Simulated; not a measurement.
Initial-state core-level shifts of the dubnium ion Db+ when its valence configuration changes from [Rn] 5f14 6d2 7s2. Method: scalar-relativistic Kohn-Sham, PBE, spin-unpolarised, spherical densities, finite nucleus; Fermi nuclear charge, rms radius 5.96 fm (estimated from 0.836 A^(1/3) + 0.57 fm); computed with a radial shooting solver on a logarithmic mesh with Libxc functionals. Shifts are changes of the shell-averaged eigenvalues in eV (positive: less bound); the change of the density at the nucleus, which sets a Mossbauer isomer shift, is in e/bohr^3, on a base of 2.137e+07.

valence                    2p       4d       5s       5p  density at nucleus
5f14 7s2 7p2           -7.368   -7.283   -7.271   -7.279                +318
5f13 6d3 7s2           -7.219   -7.568   -7.330   -7.094                +437
5f14 6d1 7s2 7p1       -3.624   -3.589   -3.586   -3.590                +155
5f13 6d2 7s2 7p1      -10.967  -11.278  -11.031  -10.797                +603
5f13.5 6d2 7s2 7p0.5   -5.415   -5.572   -5.459   -5.347                +296
5f14 6d1.5 7s2 7p0.5   -1.794   -1.778   -1.777   -1.779                 +76
5f14 6d3 7s1           +1.501   +1.475   +1.475   +1.481                -754
5f14 6d2 7p2           -3.745   -3.751   -3.751   -3.749               -1415
5f14 6d2 7s1 7p1       -1.914   -1.916   -1.916   -1.915                -675

Cost: 10 timed runs behind this needed 0.18 to 0.2 s of wall time each (median 0.19 s), on one thread (processor not recorded).
